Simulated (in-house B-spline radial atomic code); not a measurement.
How numerical settings move a run on Rn, [Xe] 4f14 5d10 6s2 6p6. Computed with a B-spline radial code for spherical atoms: Dirac-Hartree-Fock, average of configuration, Fermi nucleus of rms radius 5.6915 fm.

Command:
```bash
python run_scf.py task.json out
```
Settings of the sound reference run:
```
Z                86
electrons        86
configuration    [Xe] 4f14 5d10 6s2 6p6
hamiltonian      dirac
method           hf
spin_polarised   False
nucleus          fermi
rms_radius       5.6915
mass_number      222
atomic_mass      222.0176
speed_of_light   137.036
knot_spacing     0.22
spline_order     8
gauss_points     12
box_radius       50
max_iterations   70
damping          0.5
damped_steps     3
diis_vectors     10
tolerance        1e-08
start            Thomas-Fermi
```

Run time, properties included: 1.9 s on 1 thread of Arm Neoverse V2 (shared host).

It converges in 11 iterations to -23601.873429 hartree, with 6p3/2 at -10.4501 eV. The other runs change the listed settings, some to values that make no sense; their results aren't properties of the atom or ion. Radii are in bohr (the nuclear one in fm), a minus after a letter asks for a j subshell, and «unchanged» means within 1e-8 hartree. The run stops when the residual is below 10 × tolerance × max(1, Z/10), or a noise floor if that is larger, and the energy moves by less than 1e-8 × √|E| hartree; so very loose and very tight tolerances often act alike.

```tsv
changed settings	outcome
knot_spacing = 0.55	converged in 11 iterations, energy +2.59e+00 hartree from the reference, 6p3/2 level -1.2e-02 eV
knot_spacing = 2	converged in 10 iterations, energy +6.58e+03 hartree from the reference, 6p3/2 level +9.7e-01 eV (the program warns: 6p3/2 reaches the box edge; 2s1/2 reaches the box edge)
first_knot = 0.0349, max_iterations = 3, damped_steps = 1	not converged after 3 iterations, last residual 8.0e-02, last energy +1.67e+02 hartree from the reference
knot_spacing = 1	converged in 10 iterations, energy +1.81e+02 hartree from the reference, 6p3/2 level -2.8e+00 eV (the program warns: 5s1/2 reaches the box edge; 5p1/2 reaches the box edge)
speed_of_light = 94.62336	converged in 11 iterations to -27175.1271 hartree, a different physical problem
knot_spacing = 0.3	converged in 11 iterations, energy +1.48e-04 hartree from the reference, 6p3/2 level +2.6e-06 eV
knot_spacing = 0.1	converged in 10 iterations, energy -1.81e-07 hartree from the reference, 6p3/2 level -4.1e-06 eV
knot_spacing = 1.4	converged in 10 iterations, energy +2.50e+03 hartree from the reference, 6p3/2 level +1.7e+00 eV (the program warns: 3s1/2 reaches the box edge; 4s1/2 reaches the box edge)
damped_steps = 0	converged in 9 iterations, energy unchanged, 6p3/2 level +5.1e-06 eV
knot_spacing = 0.15	converged in 10 iterations, energy -3.62e-07 hartree from the reference, 6p3/2 level -4.1e-06 eV
electrons = 87, configuration = [Xe] 4f14 5d10 6s2 6p6 7p-1, max_iterations = 75	converged in 10 iterations to -23601.8694 hartree, a different physical problem (warning: 7p1/2 has a positive eigenvalue: unbound, held by the box)
knot_spacing = 0.75	converged in 10 iterations, energy +5.46e+01 hartree from the reference, 6p3/2 level +3.5e-01 eV
start = bare nucleus	converged in 14 iterations, energy unchanged, 6p3/2 level -5.9e-06 eV
first_knot = 0.00349, max_iterations = 50, damped_steps = 0	converged in 9 iterations, energy +2.85e+00 hartree from the reference, 6p3/2 level +4.5e-04 eV
```

(1) What happens with electrons = 89, configuration = [Xe] 4f14 5d10 6s2 6p6 7s3, max_iterations = 75?

(2) What happens with first_knot = 0.00349, max_iterations = 50, start = bare nucleus?

(3) What happens with max_iterations = 12, damping = 0.95, damped_steps = 1, tolerance = 1e-10?

(4) What happens with damped_steps = 8?

Answers

(1) Stopped with error: shell 7s holds at most 2 electrons.

(2) Converged in 14 iterations, energy +2.85e+00 hartree from the reference, 6p3/2 level +4.4e-04 eV.

(3) Converged in 10 iterations, energy unchanged, 6p3/2 level -1.9e-06 eV.

(4) Converged in 13 iterations, energy unchanged, 6p3/2 level +7.0e-06 eV.
